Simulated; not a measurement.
Calculated with an electronic-structure code (gas phase, PBE0-D4/def2-TZVP geometries, no zero-point term in ΔE). CCSD(T)/CBS is the MP2 limit (def2-TZVPP, def2-QZVPP) plus CCSD(T) − MP2 in def2-TZVPP, frozen cores. DFT in def2-TZVPP. HSE06 is defined as in plane-wave codes.

Consider the redistribution: `B[SiH]1BS1` + `C[Si](F)(F)F` → `C[SiH]1BS1` + `B[Si](F)(F)F`.

| level | ΔE (kcal/mol) | difference from CCSD(T)/CBS |
| --- | --- | --- |
| revPBE-D4 | 10.9 | 1.7 |
| HSE06-D4 | 10.3 | 1.1 |
| PBE-QIDH | 9.4 | 0.2 |
| CAM-B3LYP | 8.6 | -0.6 |
| RPA@PBE/def2-TZVPP | 9.1 | -0.1 |
| MP2/def2-SVP | 9.4 | 0.2 |
| CCSD/def2-TZVPP | 8.7 | -0.5 |
| MP2/def2-QZVPP | 8.8 | -0.4 |
| MP2/CBS(def2) | 8.7 | -0.5 |
| CCSD/CBS(def2) | 8.5 | -0.7 |
| CCSD(T)/CBS | 9.2 | 0 |

Largest T1 diagnostic among the species: 0.020.

From r2SCAN to r2SCAN0 (25 % exact exchange), in def2-TZVPP and without D4, ΔE moves by −1.0 kcal/mol. In def2-TZVPP, CCSD(T) changes the Hartree–Fock value by +2.8 kcal/mol (the triples alone add +0.7 kcal/mol) and MP2 changes it by +2.2 kcal/mol. Leaving LDA and LC-ωPBE aside and taking each functional with its dispersion term where it has one, the values, not all of them listed here, spread over 3.7 kcal/mol, from ωB97X-V to B97M-V. LDA lies +1.6 kcal/mol from PBE without D4.

CCSD(T)/CBS has its own doubt, a few kJ/mol and more with outer-core shells, so smaller differences from it don't rank the levels.

Wall-clock times of runs on species here (7 to 9 atoms): revPBE-D4/def2-TZVPP single point (4 runs), 1.3 to 2.5 s each; CCSD(T)/def2-SVP single point (4 runs), 1.9 to 4.3 s each; B97M-V/def2-TZVPP single point (4 runs), 4.7 to 12 s each; PBE0-D4/def2-TZVP vibrational analysis (4 runs), 71 s to 2.2 min each. They ran on 2 threads of Arm Neoverse V2 (where recorded). Some hosts were shared, and the program was a development build.
